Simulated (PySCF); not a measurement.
C2H5O, charge +1, singlet, geometry from GFN2-xTB; M062X/6-31G*, TDA (PySCF).

Starting point, a job that works:

The PySCF input:
```python
from pyscf import gto, scf, dft, tdscf

mol = gto.M(
    atom='''
C    -0.04046149    0.72612472   -0.44062276
O     0.13213903    0.00998327    0.79933407
C    -0.00392786   -0.73449555   -0.42841980
H     0.84763084    1.27754798   -0.73314511
H    -0.97631255    1.25796217   -0.56708935
H    -0.91196936   -1.31448875   -0.54559744
H     0.91074188   -1.24564105   -0.71206477
H    -0.66086697   -0.00502153    1.37747944
''',
    basis='6-31g*',
    charge=1,
    verbose=4,
)

mf = dft.RKS(mol)
mf.xc = 'm062x'
mf.kernel()
td = mf.TDA()
td.nstates = 5
td.kernel()
td.analyze()
```

It converges to -154.01046 Eh.

Edit:
```diff
 td.nstates = 5
+td.analyze()
 td.kernel()
-td.analyze()
```

**Question.** What does the program do after this edit?

**Answer.** td.analyze() was called ahead of td.kernel(). The run stops with an error: `TypeError: unsupported operand type(s) for *: 'NoneType' and 'float'`.

Edit:
```diff
 mf.kernel()
-td = mf.TDA()
+td = mf.TDDFT_TDA()
 td.nstates = 5
```

**Question.** Predict the outcome of the edited job.

**Answer.** The class name is misspelt. The run stops with an error: `AttributeError: 'RKS' object has no attribute 'TDDFT_TDA'`.

Edit:
```diff
 td.nstates = 5
+td.max_cycle = 1
 td.kernel()
```

**Question.** What does the program do after this edit?

**Answer.** td.max_cycle is too small. The run doesn't converge: `TD-SCF states [0, 1, 2, 3, 4] not converged.`.
